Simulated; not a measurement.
Problem. Rn3.6+, 82.4 electrons, occupied as [Ar] 3d10 4s(up 1, down 0.4) 4p6 4d10 4f14 5s2 5p6 5d10 6s2 6p3 (fractional occupations, a model configuration). All-electron calculation, non-relativistic Kohn-Sham, PBE, spin-polarised, spherical densities, point nucleus; open shells are filled with parallel spins first (spin-orbit coupling, left out, can overturn this in heavy ions); relativity is left out, which matters for an element this heavy. Program: a radial shooting solver on a logarithmic mesh with Libxc functionals. Some entries of the table are withheld. Estimate them.

orbital,occ.,eigenvalue (hartree),<r^2> (bohr^2)
1s up,1,-3209.015,0.0004135
1s down,1,-3208.992,0.0004135
2s up,1,-548.9512,0.006385
2s down,1,-548.9368,0.006385
2p up,3,-529.7671,0.004697
2p down,3,-529.7512,0.004697
3s up,1,-135.4698,0.03892
3s down,1,-135.4535,0.03892
3p up,3,-126.2371,0.03565
3p down,3,-126.2200,0.03565
3d up,5,-108.9976,0.02717
3d down,5,-108.9815,0.02717
4s up,1,-33.22071,0.1794
4s down,0.4,-33.17665,0.1794
4p up,3,-29.07737,0.1816
4p down,3,-29.03419,0.1816
4d up,5,-21.39462,0.1842
4d down,5,-21.35447,0.1843
4f up,7,-10.87663,0.1849
4f down,7,-10.84213,0.1850
5s up,1,-7.52245,0.8095
5s down,1,-7.50724,0.8092
5p up,3,-6.01947,0.9050
5p down,3,-6.00451,0.9032
5d up,5,-3.47050,1.225
5d down,5,-3.45086,1.211
6s up,1,(1),4.071
6s down,1,(2),4.056
6p up,3,-1.55506,5.026
6p down,0,-1.45770,5.093

Solution. 
(1) 6s up eigenvalue (hartree): -1.95983
(2) 6s down eigenvalue (hartree): -1.86546

Run time: the calculation behind this took 0.24 s of wall time on one thread (processor not recorded).
